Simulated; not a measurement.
```yaml
crystal:
  periodic: [false, false, false]
  atoms:
    - {symbol: Co, position_ang: [-0.630808, 0.000852, -0.625416]}
    - {symbol: N, position_ang: [-0.323049, -0.424097, 1.557257]}
    - {symbol: C, position_ang: [1.082610, -0.543513, 1.844399]}
    - {symbol: C, position_ang: [1.852715, 0.538620, 1.069413]}
    - {symbol: N, position_ang: [1.555090, 0.420400, -0.334173]}
    - {symbol: H, position_ang: [-0.856536, 0.245066, 2.104654]}
    - {symbol: H, position_ang: [-0.815202, -1.307193, 1.407168]}
    - {symbol: H, position_ang: [1.346423, -0.491196, 2.926726]}
    - {symbol: H, position_ang: [1.409658, -1.533338, 1.478748]}
    - {symbol: H, position_ang: [1.490087, 1.528473, 1.399711]}
    - {symbol: H, position_ang: [2.936927, 0.485398, 1.325258]}
    - {symbol: H, position_ang: [2.097491, -0.249525, -0.871801]}
    - {symbol: H, position_ang: [1.403316, 1.304074, -0.824780]}
    - {symbol: O, position_ang: [-2.438097, 0.650610, 0.074434]}
    - {symbol: C, position_ang: [-2.614259, 1.926409, 0.155313]}
    - {symbol: O, position_ang: [-3.620542, 2.493860, 0.587423]}
    - {symbol: C, position_ang: [-1.376894, 2.784606, -0.335812]}
    - {symbol: O, position_ang: [-1.379698, 4.010984, -0.206894]}
    - {symbol: O, position_ang: [-0.429146, 2.073816, -0.847134]}
    - {symbol: O, position_ang: [-0.854129, -2.072075, -0.426956]}
    - {symbol: C, position_ang: [-0.351029, -2.781293, -1.380375]}
    - {symbol: O, position_ang: [-0.223045, -4.007777, -1.386528]}
    - {symbol: C, position_ang: [0.131074, -1.920945, -2.619683]}
    - {symbol: O, position_ang: [0.554012, -2.486757, -3.630812]}
    - {symbol: O, position_ang: [0.053012, -0.645449, -2.440170]}
basis:
  gaussian: {orbitals: def2-mTZVP}
total_charge: -2
magnetization: {spin_polarized: true, initial_magnetization: 3}
hamiltonian: {xc: {name: SVWN5}}
```

```sh
$ dft run in.yaml --threads 8 --pin off --events-out ev --progress --plain --max-ram 19148MiB
```

Output, abridged:

```
Functional definition: SVWN5
3303 factors; their error is unknown
mean field evaluation 1: about -62916.0621 eV, gradient 2.2e2 eV
mean field evaluation 2: about -59518.2132 eV, gradient 9.3e2 eV
mean field evaluation 4: about -62587.4512 eV, gradient 3.8e2 eV
mean field evaluation 8: about -63085.9305 eV, gradient 1.0e1 eV
mean field evaluation 16: about -63087.1729 eV, gradient 3.8e-5 eV
mean field evaluation 32: about -63076.5837 eV, gradient 4.7e1 eV
mean field evaluation 64: about -63085.5732 eV, gradient 3.9e0 eV
mean field -63087.17292813 eV, -2318.4108430871 hartree, gradient 1.9e-5 eV, S^2 3.762484; 8 other end points of the search recorded, 0 dependent functions left out
reference -63087.17298263 eV, -2318.4108450901 hartree; 77, 74 occupied and 324, 327 virtual orbitals, 3303 factors
Total energy: -63087.17298263 eV, -2318.4108450901 hartree
```

Run time 36 s (8 threads of Intel Xeon Platinum 8488C on a shared host).

A multiply charged anion in the gas phase is held together partly by the finite basis. The highest occupied level of an anion often lies above zero with these methods, and sets without diffuse functions describe the outer electron poorly.
